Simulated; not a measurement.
Results of a calculation; reference values are marked as such.
Spin polarisation of the 6d4 shell in the bohrium ion Bh+. Start: [Rn] 5f14 6d(up 2, down 2) 7s2; electrons of 6d are moved from spin down to spin up, other shells keep equal spins. Code: a radial shooting solver on a logarithmic mesh with Libxc functionals. Model: scalar-relativistic Kohn-Sham, PBE, spin-polarised, spherical densities, finite nucleus; Fermi nuclear charge, rms radius of each element as measured or else 0.836 A^(1/3) + 0.57 fm.

\begin{tabular}{lrrrrrr}
moment (Bohr magnetons) & E - E(0) (eV) & e(6d up) (eV) & e(6d down) (eV) & 7s down minus up (eV) & 5f down minus up (eV) & 6p down minus up (eV) \\ \hline
0 & 0.000 & -13.001 & -13.001 & 0.000 & 0.000 & 0.000 \\
1 & -0.147 & -13.279 & -12.690 & 0.482 & 0.109 & 0.447 \\
2 & -0.589 & -13.524 & -12.344 & 0.969 & 0.219 & 0.895 \\
3 & -1.327 & -13.737 & -11.961 & 1.462 & 0.329 & 1.346 \\
4 & -2.364 & -13.917 & -11.543 & 1.960 & 0.439 & 1.800 \\
\end{tabular}

At moment 4 the spin-polarisation energy is -2.364 eV and the 6d exchange splitting 2.374 eV, that is 0.594 eV per Bohr magneton; E = -I m^2/4 would give I = 0.591 eV.

Run times: 5 timed runs behind this took 0.34 to 0.36 s of wall time each (median 0.36 s), on one thread (processor not recorded).
